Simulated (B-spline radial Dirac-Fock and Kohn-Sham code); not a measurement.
## Auger decay of the 4p3/2 hole in Th⁺

System: thorium as Th⁺, [Rn] 6d1 7s2, inside a Watson sphere of charge -1 and radius 2.4 Å (a model of the Madelung potential; inside it an electron's potential energy is raised by 6.0 eV).

These are calculated numbers from a radial atomic solver; the model is one-electron (LDA, Dirac) transition rates at Dirac-Fock energies. Kinetic energies are configuration averages from the vacuum level; the two-hole energies are estimated from single-hole states.

```csv
transition,kinetic energy (eV),width (meV),share (%)
N3-N5O2,21.25,1240,12.9
N3-N4O3,31.66,502,5.2
N3-N5O3,69.54,1380,14.4
N3-N4O4,129.3,172,1.8
N3-N4O5,136.2,268,2.8
N3-N5O4,166.5,1170,12.2
N3-N5O5,174.2,1410,14.7
N3-N4P3,215.9,70.0,0.7
N3-N5P1,222.7,221,2.3
N3-N5P2,244.3,201,2.1
N3-N5P3,253.6,212,2.2
N3-N6O1,294.3,81.6,0.9
N3-N7O1,303.5,188,2.0
N3-N7O2,367.0,155,1.6
N3-N6O3,405.9,508,5.3
N3-N7O3,415.2,618,6.5
N3-N6O5,510.4,80.3,0.8
N3-O2O3,518.1,51.4,0.5
N3-N7O5,519.8,105,1.1
N3-O3O3,564.7,66.5,0.7
N3-N6P3,590.1,58.9,0.6
N3-N7P3,599.3,72.4,0.8
N3-O3O4,661.0,77.8,0.8
N3-O3O5,669.2,105,1.1
```

Coster-Kronig rates are the weakest part of this model and often come out 1.5 to 2.5 times too large. The listed channels hold 94 % of the non-radiative rate. Summed by principal shells, of 9.59 eV in all: NNO 83.0 %, NNP 10.5 %, NOO 4.1 %, NNN 1.0 %, NOP 0.8 %, NNQ 0.5 %.
